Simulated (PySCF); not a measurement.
# Computed properties of In(Me)(OH)2(PH3) (CH8InO2P), SMILES P.[CH3][In]([OH])[OH] (of its parts, which are bonded in the computed structure), neutral, multiplicity 1

In(Me)(OH)2(PH3) (CH8InO2P), SMILES P.[CH3][In]([OH])[OH] (of its parts, which are bonded in the computed structure), neutral, multiplicity 1. Geometry: r2SCAN-D4/def2-SVP. The def2 effective core potentials stand for the cores of In; spin–orbit coupling is left out. One conformer was computed; it need not be the lowest. All values are computed for the isolated molecule unless a solvent is named; none is compared with measurement here.

**Structure.** All 33 harmonic modes at r2SCAN-D4/def2-SVP (PySCF) are real, so it is a minimum.

**Vibrations.** The strongest infrared lines (harmonic, unscaled, degenerate partners summed) lie at 2382 cm⁻¹ (121 km/mol, H 97 %), 780 cm⁻¹ (94 km/mol, H 91 %), 974 cm⁻¹ (73 km/mol, H 92 %). The softest mode is at 50 cm⁻¹ and the zero-point energy is 54.6 kcal/mol.

**Electronic structure.** HF/def2-TZVP (PySCF) places the frontier levels at -10.56 and 2.03 eV, a gap of 12.59 eV, and gives a dipole moment of 3.20 D and a mean polarisability of 75.8 bohr³. PBE/def2-TZVP (PySCF) at the same geometry gives -5.97 and -1.45 eV, so its gap is 8.07 eV narrower. An orbital gap is neither the optical nor the fundamental gap.

**Excitations.** TDA-PBE0/def2-SVPD (PySCF) has S1 at 5.63 eV (220 nm, f = 0.059, bright); the most intense of the 10 singlets computed lies at 6.31 eV (f = 0.14). T1 (TDA) is at 5.09 eV, 0.54 eV under S1. TDA-PBE/def2-SVPD (PySCF) puts S1 at 4.62 eV. No vertical singlet excitation falls in the visible range (under 3.1 eV).
